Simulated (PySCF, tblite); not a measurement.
Isomers of C5H8N2Si2, one GFN2-xTB conformer each. Single-point energies are computed at PBE0/pcSseg-1 (PySCF, gas phase, no added dispersion term), electronic only.

Question: Rank them by PBE0/pcSseg-1 energy, lowest first (kJ/mol).
A. `[H]/[N:9]=[CH:8]\[C@H:6]([SiH2:5][C:4]#[C:3][C:2]#[N:1])[SiH3:7]` with C4–Si5–C6–Si7 65°, Si5–C6–C8–N9 -119°
B. `[CH:1]#[C:2][C:3]#[C:4][Si@H:5]([N:6]=[CH2:7])[SiH2:8][NH2:9]` with C4–Si5–N6–C7 -16°, C4–Si5–Si8–N9 22°, Si5–Si8–N9–H 179° and -41°

Answer: A (0.0), B (31.2).

As drawn, the lower has a C≡N group, which the higher lacks; the higher has an Si–Si bond, which the lower lacks. GFN2-xTB itself gives, in the same order: 0.0, 5.2. Both levels put the same isomer lowest.

Question: Which frontier levels, dipoles and rotational constants go with these structures?

Answer: 
```csv
SMILES,"HOMO (eV, PBE0/pcSseg-1)",LUMO (eV),dipole (D),"A, B, C (MHz)"
[H]/N=C\[C@@H]([SiH3])[SiH2]C#CC#N,-7.61,-2.01,5.31,"1560, 544.5, 532.2"
C#CC#C[Si@H](N=C)[SiH2]N,-7.07,-1.47,2.24,"1406, 646.0, 495.4"
```

Question: What happens when harmonic zero-point energies from GFN2-xTB frequencies are added?

Answer: 
| SMILES | ZPE (kJ/mol) | electronic (kJ/mol) | with ZPE (kJ/mol) |
| --- | --- | --- | --- |
| [H]/N=C\[C@@H]([SiH3])[SiH2]C#CC#N | 278.6 | 0.0 | 0.0 |
| C#CC#C[Si@H](N=C)[SiH2]N | 282.5 | 31.2 | 35.2 |

The zero-point energies span 3.9 kJ/mol. The order is unchanged.

Wall times with 17 atoms in the input: PBE0/pcSseg-1 NMR shielding in PySCF (2 runs), 35 to 67 s each. They ran on one thread of Arm Neoverse V1 or Arm Neoverse V2. Each time covers all that its run computed. The hosts were shared with other jobs.
